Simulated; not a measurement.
Values are calculated unless marked as measured or tabulated.
Sg4+, configuration [Rn] 5f14 6d2. Code: a radial shooting solver on a logarithmic mesh with Libxc functionals. Model: scalar-relativistic Kohn-Sham, PBE, spin-unpolarised, spherical densities, finite nucleus; Fermi nuclear charge, rms radius 5.97 fm (estimated from 0.836 A^(1/3) + 0.57 fm).

Unscreened Slater integrals over Kohn-Sham orbitals (cm^-1). Empty in this configuration: 7s.

integral    value
F0(6d,6d)  105030
F2(6d,6d)   56928
F4(6d,6d)   38379
F0(6d,5f)  129620
F2(6d,5f)   40131
F4(6d,5f)   20433
G1(6d,5f)   16454
G3(6d,5f)   13907
G5(6d,5f)   10956
F0(6d,6p)  119750
F2(6d,6p)   59210
G1(6d,6p)   66112
G3(6d,6p)   41782
F0(6d,6s)  125810
G2(6d,6s)   31299
F0(6d,7s)   89287
G2(6d,7s)   32277
F0(5f,5f)  231910
F2(5f,5f)  116930
F4(5f,5f)   77252
F6(5f,5f)   57104
F0(5f,6p)  170490
F2(5f,6p)   70889
G2(5f,6p)   38820
G4(5f,6p)   29931
F0(5f,6s)  200040
G3(5f,6s)   56667
F0(5f,7s)  101870
G3(5f,7s)  5707.2
F0(6p,6p)  146870
F2(6p,6p)   80768
F0(6p,6s)  161090
G1(6p,6s)   96708
F0(6p,7s)   96322
G1(6p,7s)   12189
F0(6s,6s)  183090
F0(6s,7s)   99376
G0(6s,7s)  4837.0
F0(7s,7s)   80842

Derived for the open shells (J is the average intra-shell exchange parameter used in DFT+U). 6d: Racah B = F2/49 - 5 F4/441 = 726.7 cm^-1, C = 35 F4/441 = 3046 cm^-1, C/B = 4.19, F4/F2 = 0.674, J = (F2 + F4)/14 = 6808 cm^-1.

The run behind this took 0.26 s (wall time) on one thread of Arm Neoverse N1. The host was shared, so the time is rough.
